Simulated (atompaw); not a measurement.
**Building the PAW (atompaw) potential for Tm (Z = 69) (LDA (PW92), scalar-relativistic).**

```
Element                 : thulium (Tm)
Generator               : atompaw 4.2.0.5
Type                    : PAW
Functional              : LDA (PW92)
Relativity              : scalar-relativistic
Frozen core             : [Kr] 4d10
Valence charge          : 23
Reference configuration : 4f12 5s2 5p6 5d0 6s0 6p0 (charge +3)
Partial waves           : 5s (bound): rc 2.25 bohr; 6s (bound, empty): rc 1.95 bohr; 5p (bound): rc 2.20 bohr; 6p (bound, empty): rc 2.70 bohr; 5d (bound, empty): rc 2.85 bohr; 5d channel at -1.15 Ry: rc 2.85 bohr; 4f (bound): rc 1.05 bohr; 4f channel at 0.25 Ry: rc 1.05 bohr
Local potential         : vpsmatchnc scheme with l = 4 at -0.5 Ry, radius 2.80 bohr
Core correction         : smooth core density matched at 1.90 bohr
Augmentation charge     : besselshape compensation charge, radius 2.55 bohr; PAW radius 2.85 bohr; waves and projectors: custom rrkj vanderbiltortho
```

Calculated quality:

```json
{
 "Cutoffs needed": "180 Ry and 300 Ry (the cutoffs (Ry, on a coarse ladder) from which the occupation-weighted sum of valence levels, in a spherical-Bessel basis at the reference potential, stays within 10 and 1 mRy of its value at 400 Ry)",
 "Ghost test": "no extra level below or beside the all-electron valence levels (s, p, d, f tested) (spherical-Bessel basis up to 400 Ry, 20 bohr box)",
 "Lowest eigenvalue of the overlap operator": "0.01 (d channel)",
 "Overlap eigenvalues printed by atompaw (projector basis)": "0.00805, 0.179, 0.609, 5.93, 6.76, 153, 212, 851",
 "Share of each valence orbital outside the PAW sphere": "5s 0 %, 6s 50 %, 5p 1 %, 6p 72 %, 5d 15 %, 4f 0 %"
}
```

Generation and tests took about 13 s on one core of a shared server CPU.
